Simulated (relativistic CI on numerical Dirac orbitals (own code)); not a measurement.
## Line list: Electric-dipole lines, U6+

Computed by Dirac-Coulomb-Breit CI, separate exchange-only KLI orbitals for each configuration, model QED, unscaled Slater integrals (own radial code, finite nucleus).

Configurations in the expansion (outside the closed core [Xe] 4f14 5d10): 6s2.6p6, 6s2.6p5.5f, 6s2.6p5.6d, 6s2.6p5.6f, 6s.6p6.6d, 6s2.6p5.7s, 6s2.6p5.6g, 6s2.6p5.7p, 6s.6p6.5f, 6s.6p6.6f, 6p6.5f2, 6p5.5f3, 6p5.5f2.6d, 6p5.5f2.6f, 6p5.5f2.7s, 6p5.5f2.6g. Double excitations out of closed p, d and f shells are left out; levels of such configurations are missing from the list, as are those of other unlisted configurations, and high levels can miss mixing partners.

```csv
λ vac (Å),Lower,Upper,A (s⁻¹),gf,Branching (%)
215.34,6s2.6p5.5f 3D_1 [2],6s2.6p5.6g 3F°_2 [60],3.26e+10,1.13e+00,72.6
218.14,6s2.6p5.5f 3D_2 [3],6s2.6p5.6g 3F°_3 [62],2.76e+10,1.38e+00,65.3
219.53,6s2.6p5.5f 3G_4 [4],6s2.6p5.6g 3H°_5 [63],3.09e+10,2.45e+00,95.8
221.52,6s2.6p5.5f 3G_4 [13],6s2.6p5.6g 3H°_5 [70],3.29e+10,2.66e+00,99.1
221.78,6s2.6p5.5f 3G_5 [5],6s2.6p5.6g 3H°_6 [61],3.27e+10,3.13e+00,99.6
226.62,6s2.6p5.5f 3F_4 [8],6s2.6p5.6g 3G°_5 [66],2.86e+10,2.42e+00,92.5
294.69,6s2.6p6 1S_0 [1],6s2.6p5.6d 1P°_1 [29],1.94e+11,7.57e+00,98.3
343.95,6s2.6p5.6f 3G_5 [42],6s.6p6.6f 3F°_4 [74],4.36e+10,6.97e+00,n/a
349.34,6s2.6p5.5f 3D_1 [2],6s.6p6.5f 3F°_2 [36],1.62e+10,1.48e+00,24.8
349.34,6s2.6p5.6d 3F°_4 [18],6s.6p6.6d 3D_3 [54],2.87e+10,3.67e+00,51.0
349.97,6s2.6p5.6d 3F°_3 [16],6s.6p6.6d 3D_2 [52],3.70e+10,3.39e+00,50.7
352.23,6s2.6p5.5f 1F_3 [7],6s.6p6.5f 1F°_3 [39],1.86e+10,2.42e+00,27.2
355.11,6s2.6p6 1S_0 [1],6s2.6p5.7s 1P°_1 [23],2.41e+10,1.36e+00,99.4
358.04,6s2.6p5.5f 3D_2 [3],6s.6p6.5f 3F°_2 [36],1.30e+10,1.25e+00,19.8
358.44,6s2.6p5.5f 3G_5 [5],6s.6p6.5f 3F°_4 [38],4.09e+10,7.09e+00,60.0
359.87,6s2.6p5.5f 3G_4 [4],6s.6p6.5f 3F°_3 [37],3.50e+10,4.76e+00,52.1
361.02,6s2.6p5.5f 3F_4 [8],6s.6p6.5f 1F°_3 [39],1.50e+10,2.05e+00,21.9
364.92,6s2.6p5.5f 1D_2 [9],6s.6p6.5f 1F°_3 [39],1.38e+10,1.93e+00,20.2
367.50,6s2.6p5.5f 3F_3 [6],6s.6p6.5f 3F°_3 [37],1.28e+10,1.82e+00,19.1
369.77,6s2.6p5.5f 3F_3 [6],6s.6p6.5f 3F°_2 [36],1.42e+10,1.45e+00,21.7
376.19,6s2.6p5.5f 3F_4 [8],6s.6p6.5f 3F°_4 [38],1.28e+10,2.45e+00,18.8
392.74,6s2.6p6 1S_0 [1],6s2.6p5.6d 3D°_1 [21],3.38e+10,2.35e+00,93.7
456.73,6s2.6p5.6d 3F°_2 [24],6s2.6p5.6f 3G_3 [56],2.60e+10,5.69e+00,n/a
470.09,6s2.6p5.6d 3D°_2 [25],6s2.6p5.6f 3D_3 [59],3.39e+10,7.87e+00,n/a
471.44,6s2.6p5.6d 3F°_3 [16],6s2.6p5.6f 3G_4 [43],2.26e+10,6.78e+00,n/a
478.67,6s2.6p5.6d 3F°_4 [18],6s2.6p5.6f 3G_5 [42],2.64e+10,9.99e+00,n/a
482.57,6s2.6p5.6d 1D°_2 [19],6s2.6p5.6f 1F_3 [45],1.49e+10,3.65e+00,n/a
487.05,6s2.6p5.6d 1F°_3 [26],6s2.6p5.6f 3G_4 [57],2.51e+10,8.05e+00,n/a
502.27,6s2.6p5.6d 3D°_3 [20],6s2.6p5.6f 3F_4 [47],2.01e+10,6.85e+00,n/a
1235.6,6s2.6p5.7s 3P°_2 [22],6s2.6p5.7p 3D_3 [30],2.49e+09,3.99e+00,25.6
```

Terms are leading LS components. Brackets give the number of a level in order of energy, since labels repeat. The list gives strong lines, with weight on those to low levels, without lines whose two gauges differ by over a factor of 2.5, among the lowest 75 of 2838 levels, so that lines to higher ones, which can be the strongest, are missing. Levels whose partners in the same complex of configurations lie outside the list can be far off, and so can their lines. Rates are taken at the computed energies, electric ones in the length gauge.

At this charge configurations can still be misplaced by up to about 7 % of their energy. Levels and lines within the n = 5 or 6 shells can be off by up to 10 % or somewhat more, and those that change n by about 2 %, since core polarisation is missing. Levels that differ in their count of f electrons can be misplaced by several ten thousand cm⁻¹, since the correlation energy of f electrons is missing or only estimated; rates across such gaps can be off by orders of magnitude.

LS names give the leading component of a level, which can be under half, so a name can repeat, a term be missing and a line seem to break the LS rules.

Run time: the run behind this took 2.2 s on one thread of Intel Xeon 6975P-C (Granite Rapids). The host was shared with other jobs, which can slow a run.
